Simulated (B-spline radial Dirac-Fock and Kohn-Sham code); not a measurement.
Magnetic form factor of the 5d shell of Np¹⁶⁺

System: the Np¹⁶⁺ ion, configuration [Xe] 4f14 5d9.

Input of the calculation (task.json; shells as n, l, electrons):

```json
{"items": [{
  "Z": 93,
  "q": 16,
  "cfg": [[1, 0, 2], [2, 0, 2], [2, 1, 6], [3, 0, 2], [3, 1, 6], [3, 2, 10], [4, 0, 2], [4, 1, 6], [4, 2, 10], [4, 3, 14], [5, 0, 2], [5, 1, 6], [5, 2, 9]],
  "A": 237,
  "rrms": 5.7436,
  "do": ["scatter"],
  "s": [0.0, 0.04, 0.06, 0.07, 0.09, 0.12, 0.15, 0.19, 0.23, 0.3, 0.38, 0.48, 0.61, 0.77, 0.97, 1.23, 1.57, 1.98, 2.52, 3.19, 4.04, 5.12],
  "pz": [0, 0.1, 0.14, 0.2, 0.28, 0.4, 0.57, 0.8, 1.1, 1.6, 2.3, 3.2, 4.6, 6.5, 9.2, 13.0, 18.0, 26.0, 37.0, 52.0, 74.0],
  "hv_scatter": [1000, 5000, 8047.8, 10000, 17479.3, 50000, 200000, 500000]
}]}
```

Command: `python xray_run.py task.json out`

Calculated with a radial finite-basis atomic code, using Dirac-Fock densities. ⟨j_K⟩ is the integral of the 5d radial density with the spherical Bessel function j_K(4πsr), s = sin θ/λ.

| s (Å⁻¹) | ⟨j0⟩ | ⟨j2⟩ | ⟨j4⟩ |
| --- | --- | --- | --- |
| 0 | 1.0000 | 0.0000 | 0.0000 |
| 0.04 | 0.9913 | 0.0035 | 0.0000 |
| 0.06 | 0.9806 | 0.0077 | 0.0000 |
| 0.07 | 0.9737 | 0.0105 | 0.0000 |
| 0.09 | 0.9569 | 0.0171 | 0.0001 |
| 0.12 | 0.9244 | 0.0298 | 0.0003 |
| 0.15 | 0.8841 | 0.0453 | 0.0008 |
| 0.19 | 0.8197 | 0.0695 | 0.0019 |
| 0.23 | 0.7456 | 0.0964 | 0.0039 |
| 0.3 | 0.6014 | 0.1451 | 0.0101 |
| 0.38 | 0.4314 | 0.1947 | 0.0225 |
| 0.48 | 0.2402 | 0.2343 | 0.0455 |
| 0.61 | 0.0640 | 0.2376 | 0.0821 |
| 0.77 | -0.0293 | 0.1811 | 0.1200 |
| 0.97 | -0.0217 | 0.0815 | 0.1315 |
| 1.23 | 0.0325 | 0.0014 | 0.0914 |
| 1.57 | 0.0445 | -0.0049 | 0.0243 |

Radial moments of the shell: ⟨r²⟩ = 0.7363, ⟨r⁴⟩ = 0.7733, ⟨r⁶⟩ = 1.076 in powers of bohr.
